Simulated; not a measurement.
A geometry optimisation was started from the structure below. C2H5B (intended: SMILES BC=C), torsions set: H4-B1-C2-C3 = 180 deg.

```xyz
8

B      0.9031    -0.2704    -0.8980
C     -0.1717    -0.4602     0.2257
C     -0.8073     0.5815     0.7662
H      1.4474    -1.2136    -1.3554
H      1.1767     0.8090    -1.2947
H     -0.3996    -1.4648     0.5674
H     -0.6012     1.5990     0.4454
H     -1.5473     0.4194     1.5432
```
Charge 0, spin multiplicity 1.

The numbers are results of PBE/def2-TZVP, restricted, not measurements.

After 5 energy evaluations the energy has fallen by 4.43 kJ/mol and the intended bonds are there. The end point (Cs): minimum. The set torsions now read 180°.

Final geometry:
Bond lengths (Å): B1–C2 1.539, B1–H4 1.203, B1–H5 1.205, C2–C3 1.350, C2–H6 1.097, C3–H7 1.094, C3–H8 1.095; angles (°): C2–B1–H4 121.9, C2–B1–H5 118.7, H4–B1–H5 119.3, B1–C2–C3 120.9, B1–C2–H6 121.6, C3–C2–H6 117.5, C2–C3–H7 120.6, C2–C3–H8 123.0, H7–C3–H8 116.4.

Bonds are judged by distance (1.2 times the sum of covalent radii, 1.32 for bridging hydrogen, 1.5 where pieces are held stiffly; atoms across a flat four-ring of two O, N, S or halogen bridges, and doubly bridged s-block atoms, are not joined).
